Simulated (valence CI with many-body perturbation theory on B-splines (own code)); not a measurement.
## At⁷¹⁺: calculated level list

Computed by configuration interaction combined with many-body perturbation theory (CI+MBPT): four valence electrons over a frozen Dirac-Fock core [Ne], radial functions for each j: 9 s, 9 p, 8 d, 6 f, 3 g, 1 h, with the one-electron correlation potential Σ1 (screened to all orders), the two-electron term Σ2, the three-electron term Σ3, Breit, model QED; selected single and double excitations, second order for the rest, scaled by the run's own slope (own B-spline code, finite nucleus).

No measured spectrum was set against this ion. As an estimate, large intervals hold to a few tenths of a per cent, small ones and those within an open d or f shell to about a per cent.

Levels 1 to 42 of 42, with energies above the lowest level, (3s^2 3p1/2^2) J=0. "Leading %" is the weight of the configuration and term that name the level; weights of strongly mixed levels are sums over their largest components and can fall short, so below about 35 % the name and the second component can differ from the true leading terms, or belong to a minority configuration. In the jj column 3d3/2^4 stands for four electrons in 3d with j = 3/2. Lifetimes count E1, E2, E3, M1 and M2 decay at the calculated energies, and are blank where another channel may lead or the interval is too uncertain; long ones can be off by a factor of two.

```tsv
No.	Configuration	Term	J	E (× 10³ cm⁻¹)	Leading %	Leading jj	Lifetime	Second component
1	3s2 3p2	3P	0	0.00	68	3s^2 3p1/2^2 (100 %)		32 % 3s2 3p2 1S
2	3s2 3p2	3P	1	5565.3	100	3s^2 3p1/2 3p3/2 (100 %)	499 ps	
3	3s2 3p2	1D	2	5651.7	65	3s^2 3p1/2 3p3/2 (100 %)	15.1 ns	34 % 3s2 3p2 3P
4	3s 3p3	3P°	2	7284.9	48	3s 3p1/2^2 3p3/2 (97 %)	23.4 ps	25 % 3s 3p3 5S°
5	3s 3p3	3D°	1	7530.8	25	3s 3p1/2^2 3p3/2 (78 %)	464 fs	24 % 3s 3p3 1P°
6	3s2 3p 3d	3F°	2	7681.2	74	3s^2 3p1/2 3d3/2 (99 %)	63.6 ps	19 % 3s2 3p 3d 1D°
7	3s2 3p 3d	3D°	1	8134.1	40	3s^2 3p1/2 3d3/2 (78 %)	63.0 fs	24 % 3s2 3p 3d 1P°
8	3s2 3p 3d	3P°	2	9119.9	47	3s^2 3p1/2 3d5/2 (98 %)	1.51 ps	34 % 3s2 3p 3d 3D°
9	3s2 3p 3d	3F°	3	9137.5	49	3s^2 3p1/2 3d5/2 (99 %)	2.10 ps	29 % 3s2 3p 3d 1F°
10	3s 3p2 3d	3D	1	9444.2	46	3s 3p1/2^2 3d3/2 (100 %)	11.9 ps	36 % 3s 3p2 3d 5F
11	3s 3p2 3d	3D	2	9517.5	30	3s 3p1/2^2 3d3/2 (99 %)	12.3 ps	16 % 3s 3p2 3d 5F
12	3s 3p2 3d	3D	3	10837	37	3s 3p1/2^2 3d5/2 (99 %)	1.93 ps	18 % 3s 3p2 3d 5D
13	3s 3p2 3d	3F	2	10973	26	3s 3p1/2^2 3d5/2 (99 %)	1.79 ps	21 % 3s 3p2 3d 1D
14	3s2 3p2	3P	2	11289	65	3s^2 3p3/2^2 (99 %)	90.6 ps	34 % 3s2 3p2 1D
15	3s2 3p2	1S	0	11484	67	3s^2 3p3/2^2 (99 %)	136 ps	32 % 3s2 3p2 3P
16	3s 3p3	3D°	2	12746	49	3s 3p1/2 3p3/2^2 (96 %)	585 fs	45 % 3s 3p3 5S°
17	3s 3p3	3D°	3	12933	95	3s 3p1/2 3p3/2^2 (95 %)	827 fs	
18	3s 3p3	3P°	0	13030	83	3s 3p1/2 3p3/2^2 (83 %)	481 fs	16 % 3s2 3p 3d 3P°
19	3s 3p3	1D°	2	13164	52	3s 3p1/2 3p3/2^2 (67 %)	240 fs	15 % 3s2 3p 3d 3D°
20	3s 3p3	3P°	1	13180	29	3s 3p1/2 3p3/2^2 (78 %)	292 fs	19 % 3s 3p3 3D°
21	3s 3p3	3P°	1	13298	31	3s 3p1/2 3p3/2^2 (98 %)	91.5 fs	29 % 3s 3p3 3S°
22	3s2 3p 3d	3F°	3	13606	47	3s^2 3p3/2 3d3/2 (95 %)	140 fs	38 % 3s2 3p 3d 1F°
23	3s2 3p 3d	3P°	1	13678	42	3s^2 3p3/2 3d3/2 (78 %)	73.1 fs	31 % 3s2 3p 3d 3D°
24	3s2 3p 3d	3D°	2	13682	36	3s^2 3p3/2 3d3/2 (64 %)	58.3 fs	24 % 3s 3p3 1D°
25	3s2 3p 3d	3P°	0	13685	83	3s^2 3p3/2 3d3/2 (83 %)	90.4 fs	16 % 3s 3p3 3P°
26	3s2 3p 3d	3F°	4	14621	99	3s^2 3p3/2 3d5/2 (99 %)	272 ps	
27	3s2 3p 3d	3P°	2	14723	43	3s^2 3p3/2 3d5/2 (98 %)	2.31 ps	43 % 3s2 3p 3d 1D°
28	3s 3p2 3d	5F	2	14735	30	3s 3p1/2 3p3/2 3d3/2 (79 %)	1.52 ps	14 % 3s 3p2 3d 3P
29	3s 3p2 3d	5D	0	14790	76	3s 3p1/2 3p3/2 3d3/2 (95 %)	6.92 ps	14 % 3s 3p2 3d 3P
30	3s 3p2 3d	5D	1	14813	49	3s 3p1/2 3p3/2 3d3/2 (100 %)	4.61 ps	23 % 3s 3p2 3d 5F
31	3s 3p2 3d	5F	3	14869	41	3s 3p1/2 3p3/2 3d3/2 (98 %)	4.19 ps	35 % 3s 3p2 3d 3F
32	3s2 3p 3d	3D°	3	14921	65	3s^2 3p3/2 3d5/2 (97 %)	871 fs	32 % 3s2 3p 3d 1F°
33	3p4	3P	2	14961	35	3p1/2^2 3p3/2^2 (52 %)	274 fs	18 % 3p4 1D
34	3s2 3p 3d	1P°	1	15026	62	3s^2 3p3/2 3d5/2 (98 %)	1.19 ps	26 % 3s2 3p 3d 3P°
35	3s 3p2 3d	3G	4	15038	32	3s 3p1/2 3p3/2 3d3/2 (97 %)	17.6 ps	20 % 3s 3p2 3d 1G
36	3p4	1S	0	15102	44	3p1/2^2 3p3/2^2 (67 %)	229 fs	24 % 3p4 3P
37	3s 3p2 3d	3F	2	15166	54	3s 3p1/2 3p3/2 3d3/2 (86 %)	240 fs	9 % 3s 3p2 3d 3P
38	3s 3p2 3d	3D	3	15241	32	3s 3p1/2 3p3/2 3d3/2 (98 %)	130 fs	18 % 3s 3p2 3d 1F
39	3s 3p2 3d	3P	1	15284	29	3s 3p1/2 3p3/2 3d3/2 (98 %)	122 fs	25 % 3s 3p2 3d 5P
40	3s 3p2 3d	3G	3	15320	40	3s 3p1/2 3p3/2 3d3/2 (99 %)	118 fs	20 % 3s 3p2 3d 3F
41	3s 3p2 3d	3D	2	15324	23	3s 3p1/2 3p3/2 3d3/2 (84 %)	81.2 fs	17 % 3s 3p2 3d 5P
42	3s 3p2 3d	3D	1	15333	47	3s 3p1/2 3p3/2 3d3/2 (99 %)	102 fs	15 % 3s 3p2 3d 1P
```

The ionisation energy to 3s2 3p 2P°_1/2 of the next ion comes out as 9329.1 eV (NIST: 9330 ± 60 eV (theoretical)). All 42 levels together are meant to be complete up to 15464 × 10³ cm⁻¹.

The run behind this took 33 s on one thread of Arm Neoverse V1. The host was shared with other jobs.
